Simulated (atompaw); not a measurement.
Varying the PAW (atompaw) potential for P

Base potential:

* Element: phosphorus
* Generator: atompaw 4.2.0.5
* Type: PAW
* Functional: PBEsol
* Relativity: non-relativistic
* Frozen core: [Ne]
* Valence charge: 5
* Reference configuration: 3s2 3p3
* Partial waves: 3s (bound): rc 1.80 bohr; 3s channel at -0.2 Ry: rc 2.25 bohr; 3p (bound): rc 2.25 bohr; 3p channel at 0.35 Ry: rc 2.25 bohr; 3d channel at 0.2 Ry: rc 2.25 bohr; 3d channel at 2.65 Ry: rc 1.80 bohr
* Local potential: ultrasoft scheme with l = 3 at 1 Ry, radius 1.95 bohr
* Core correction: smooth core density matched at 1.60 bohr
* Augmentation charge: sinc compensation charge, radius 1.90 bohr; PAW radius 2.25 bohr; waves and projectors: custom rrkj vanderbiltortho

Cutoffs, loose and tight: the cutoffs (Ry, on a coarse ladder) from which the occupation-weighted sum of valence levels, in a spherical-Bessel basis at the reference potential, stays within 10 and 1 mRy of its value at 400 Ry. They see the waves, projectors and local potential, not the compensation charge or the core. A dash means not determined.

| change | outcome | cutoff, loose | cutoff, tight | bound ghosts |
| --- | --- | --- | --- | --- |
| base | generated | 12 Ry | 15 Ry | none |
| removed wave 3d channel at 2.65 Ry: rc 1.80 bohr | generated | 12 Ry | 15 Ry | none |
| wave 3s (bound): rc 1.80 bohr becomes 3s (bound): rc 2.06 bohr | failed: atompaw: The overlap operator has at least one negative eigenvalue! | – | – | – |
| local potential bessel scheme, radius 1.95 bohr | failed: atompaw: The overlap operator has at least one negative eigenvalue! | – | – | – |
| augmentation sinc compensation charge, radius 1.90 bohr; PAW radius 2.25 bohr; waves and projectors: custom polynom2 7 10 vanderbiltortho | generated | 10 Ry | 18 Ry | none |
| wave 3d channel at 0.2 Ry: rc 2.25 bohr becomes 3d channel at 0.99 Ry: rc 2.25 bohr | generated | 12 Ry | 15 Ry | none |
| core correction smooth core density matched at 1.98 bohr | generated | 12 Ry | 15 Ry | none |
| augmentation besselshape compensation charge, radius 1.90 bohr; PAW radius 2.25 bohr; waves and projectors: custom rrkj vanderbiltortho | generated | 12 Ry | 15 Ry | none |
| local potential ultrasoft scheme with l = 3 at 1 Ry, radius 1.56 bohr | generated | 12 Ry | 15 Ry | none |

(1) What comes out with this change to the base: wave 3p (bound): rc 2.25 bohr becomes 3p (bound): rc 2.04 bohr?

(2) What comes out with this change to the base: waves 3s (bound); 3s channel at -0.2 Ry; 3p (bound); 3p channel at 0.35 Ry; 3d channel at 0.2 Ry; 3d channel at 2.65 Ry; augmentation sinc compensation charge, radius 1.90 bohr; PAW radius 2.25 bohr; waves and projectors: bloechl?

(3) What comes out with this change to the base: all radii scaled by about 1.23 (s 2.22, p 2.78, d 2.78 bohr); local potential ultrasoft scheme with l = 3 at 1 Ry, radius 2.40 bohr; augmentation sinc compensation charge, radius 2.34 bohr; PAW radius 2.78 bohr; waves and projectors: custom rrkj vanderbiltortho; core correction smooth core density matched at 1.98 bohr?

Answers

(1) outcome: generated; cutoff, loose: 15 Ry; cutoff, tight: 18 Ry; bound ghosts: none.

(2) outcome: failed: atompaw: terminating projector 1000. Cause: the iteration for the Blöchl projector did not settle.

(3) outcome: generated; cutoff, loose: 8 Ry; cutoff, tight: 10 Ry; bound ghosts: none.

Timing: 12 timed runs behind this (3 unconverged or failed) lasted 0.19 to 0.55 s of wall time each (median 0.49 s), on one thread (processor not recorded).
